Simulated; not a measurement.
All-electron atom: Lr XXXI in [Xe] 4f14 5d5.

Method: Dirac Kohn-Sham, BLYP, spin-unpolarised, spherical densities, finite nucleus; open shells fill j = l - 1/2 first; Fermi nuclear charge, rms radius 5.95 fm (estimated from 0.836 A^(1/3) + 0.57 fm); computed with a radial shooting solver on a logarithmic mesh with Libxc functionals.

Energy parts (eV):
part                       energy
total                 -1016410.34
kinetic                1340965.85
electron-nucleus      -2647785.67
Hartree                 305636.07
exchange-correlation    -15226.59

Orbitals (lengths in bohr, moments of r in powers of bohr; r(max) is where P^2 peaks; r(90%) holds 90 % of the orbital's charge):
orbital  occ.  eigenvalue (eV)    r(max)  r(90%)      <r^2>       <r^4>
1s1/2       2        -154137.3  0.006496  0.0215  0.0001871   1.047e-07
2s1/2       2        -30816.56   0.04045  0.0752   0.002699  0.00001331
2p1/2       2        -29920.16   0.02771  0.0643   0.001800   7.268e-06
2p3/2       4        -23088.61   0.03820  0.0801   0.002952  0.00001719
3s1/2       2        -8687.446    0.1151   0.183    0.01757   0.0004722
3p1/2       2        -8264.315    0.1056   0.175    0.01554   0.0003894
3p3/2       4        -6641.687    0.1261   0.204    0.02151   0.0007248
3d3/2       4        -5978.115   0.09600   0.181    0.01590   0.0004445
3d5/2       6        -5673.790    0.1012   0.189    0.01745   0.0005255
4s1/2       2        -2961.653    0.2543   0.379    0.07910    0.008933
4p1/2       2        -2761.710    0.2490   0.378    0.07751    0.008773
4p3/2       4        -2309.686    0.2870   0.432     0.1019     0.01499
4d3/2       4        -1995.449    0.2730   0.430    0.09795     0.01454
4d5/2       6        -1916.005    0.2832   0.445     0.1051     0.01666
4f5/2       6        -1503.964    0.2339   0.430    0.09190     0.01423
4f7/2       8        -1481.129    0.2382   0.437    0.09502     0.01514
5s1/2       2        -1290.054    0.5051   0.719     0.2951      0.1187
5p1/2       2        -1202.257    0.5113   0.736     0.3060      0.1290
5p3/2       4        -1064.012    0.5766   0.820     0.3830      0.2003
5d3/2       4        -929.6071    0.5932   0.861     0.4148      0.2397
5d5/2       1        -905.9459    0.6106   0.883     0.4373      0.2658

The highest occupied level is 5d5/2 at -905.95 eV. For comparison, the ionisation energy in NIST's Atomic Spectra Database is 922 eV (theoretical). In exact Kohn-Sham theory the highest level is minus the ionisation energy, but local and semilocal functionals leave it too shallow, through self-interaction and a potential that decays too fast; potentials with the right tail come closer. Summed over all electrons, <r^2> = 8.227 bohr^2, which gives a Langevin (diamagnetic) susceptibility term of -6.52 x 10^-6 cm^3/mol. The electron density at the nucleus is 1.574e+07 e/bohr^3.

Beside tabulated values, note that spin-unpolarised runs miss the spin-polarisation part of the exchange energy of open shells.

Run time: the calculation behind this took 0.15 s of wall time on one thread (processor not recorded).
